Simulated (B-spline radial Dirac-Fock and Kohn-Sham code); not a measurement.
**Auger decay of the K hole in Th**

System: neutral thorium in the configuration [Rn] 6d2 7s2.

The run's input, task.json:

```json
{"items": [{
  "Z": 90,
  "q": 0,
  "cfg": [[1, 0, 2], [2, 0, 2], [2, 1, 6], [3, 0, 2], [3, 1, 6], [3, 2, 10], [4, 0, 2], [4, 1, 6], [4, 2, 10], [4, 3, 14], [5, 0, 2], [5, 1, 6], [5, 2, 10], [6, 0, 2], [6, 1, 6], [6, 2, 2], [7, 0, 2]],
  "A": 232,
  "rrms": 5.7848,
  "do": ["binding", "quiet", "decay"],
  "holes": ["K", "L1", "L2", "L3", "M1", "M2", "M3", "M4", "M5", "N1", "N2", "N3", "N4", "N5", "N6", "N7"]
}]}
```

Launch: `python xray_run.py task.json out`

Calculated with a radial atomic solver, using independent-particle radiative and Coulomb Auger rates from relativistic LDA hole-state orbitals, with Dirac-Fock energies. Kinetic energies are configuration averages from the vacuum level; the two-hole energies are estimated from single-hole states. The rates lack the Breit term, which in heavy atoms raises K-L1L1 and K-L1L2.

| transition | kinetic energy (eV) | width (meV) | share (%) |
| --- | --- | --- | --- |
| K-L1L1 | 68378.3 | 191 | 9.6 |
| K-L1L2 | 69168.4 | 299 | 15.1 |
| K-L1L3 | 72595.4 | 175 | 8.8 |
| K-L2L3 | 73318.1 | 387 | 19.5 |
| K-L3L3 | 76739.0 | 128 | 6.4 |
| K-L1M1 | 83851.1 | 78.0 | 3.9 |
| K-L1M2 | 84187.5 | 69.5 | 3.5 |
| K-L2M3 | 85765.9 | 79.6 | 4.0 |
| K-L3M2 | 88363.4 | 69.1 | 3.5 |
| K-L3M3 | 89167.7 | 53.1 | 2.7 |

The listed channels hold 77 % of the non-radiative rate. Summed by principal shells, of 1.98 eV in all: KLL 60.5 %, KLM 26.2 %, KLN 6.7 %, KMM 2.7 %, KLO 1.6 %, KMN 1.4 %.
